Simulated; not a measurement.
C2H5NOSi (`NC1=C[SiH2]O1`). Total charge 0; spin multiplicity 1.

```xyz
10

N     1.322    0.225    1.319
C     0.373    0.046    0.373
C     0.193   -0.850   -0.639
Si   -1.355    0.043   -0.897
O    -0.687    0.914    0.437
H     2.210   -0.222    1.182
H     1.331    1.119    1.780
H     0.833   -1.657   -0.948
H    -1.553    0.933   -2.070
H    -2.668   -0.552   -0.538
```

**Question.** What are the harmonic wavenumbers in cm⁻¹ at PBE0-D4/def2-TZVP (finite differences of forces, unscaled)? (Best estimate.)

**Answer.** The calculation gave: 162, 371, 401, 418, 563, 578, 646, 662, 718, 732, 775, 856, 993, 1003, 1067, 1122, 1397, 1593, 1671, 2224, 2228, 3297, 3620, 3741.

**Question.** Is this a minimum?

**Answer.** Yes, all 24 modes are real.

**Question.** Give the ideal-gas thermochemistry at 298.15 K and 1 bar (rigid rotor, harmonic oscillator; point group C1, symmetry number 1).

**Answer.** Zero-point energy 184.5 kJ/mol; H(298) − E = 201.4 kJ/mol; entropy 307.0 J/(mol·K), of which translation 164.6, rotation 106.9, vibration 35.5; G(298) − E = 109.9 kJ/mol.

**Question.** Rotational constants (cm⁻¹)?

**Answer.** 0.3773, 0.1136, 0.09012.

Wall times of runs on this molecule (10 atoms): PBE0-D4/def2-TZVP relaxation, 22 s; PBE0-D4/def2-TZVP vibrational analysis, 2.3 min. They ran on 4 threads of virtual AMD Turin. The hosts were shared, so the times are rough. The program was a development build.
